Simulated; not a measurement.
All-electron atom: V+ in [Ar] 3d3.75 4d0.25 (fractional occupations, a model configuration). All-electron calculation, scalar-relativistic Kohn-Sham, PBE, spin-polarised, spherical densities, finite nucleus; open shells are filled with parallel spins first; Fermi nuclear charge, rms radius 3.6002 fm. Program: a radial shooting solver on a logarithmic mesh with Libxc functionals.

Unscreened Slater integrals over Kohn-Sham orbitals (eV). They are taken over the spin-up orbitals.

\begin{tabular}{lr}
integral & value \\ \hline
F0(4d,4d) & 3.4368 \\
F2(4d,4d) & 1.7933 \\
F4(4d,4d) & 1.1867 \\
F0(4d,3d) & 4.6579 \\
F2(4d,3d) & 0.63904 \\
F4(4d,3d) & 0.27256 \\
G0(4d,3d) & 0.32257 \\
G2(4d,3d) & 0.28610 \\
G4(4d,3d) & 0.19867 \\
F0(4d,3p) & 4.7720 \\
F2(4d,3p) & 0.51571 \\
G1(4d,3p) & 0.40043 \\
G3(4d,3p) & 0.25796 \\
F0(4d,3s) & 4.7975 \\
G2(4d,3s) & 0.33252 \\
F0(3d,3d) & 17.487 \\
F2(3d,3d) & 7.8027 \\
F4(3d,3d) & 4.8009 \\
F0(3d,3p) & 20.157 \\
F2(3d,3p) & 9.2070 \\
G1(3d,3p) & 11.454 \\
G3(3d,3p) & 6.8283 \\
F0(3d,3s) & 20.726 \\
G2(3d,3s) & 8.5492 \\
F0(3p,3p) & 23.963 \\
F2(3p,3p) & 11.976 \\
F0(3p,3s) & 24.779 \\
G1(3p,3s) & 16.424 \\
F0(3s,3s) & 25.685 \\
\end{tabular}

Derived for the open shells (J is the average intra-shell exchange parameter used in DFT+U). 3d: Racah B = F2/49 - 5 F4/441 = 0.1048 eV, C = 35 F4/441 = 0.3810 eV, C/B = 3.64, F4/F2 = 0.615, J = (F2 + F4)/14 = 0.9003 eV. 4d: Racah B = F2/49 - 5 F4/441 = 0.02314 eV, C = 35 F4/441 = 0.09418 eV, C/B = 4.07, F4/F2 = 0.662, J = (F2 + F4)/14 = 0.2129 eV.

The calculation behind this took 0.23 s of wall time on one thread (processor not recorded).
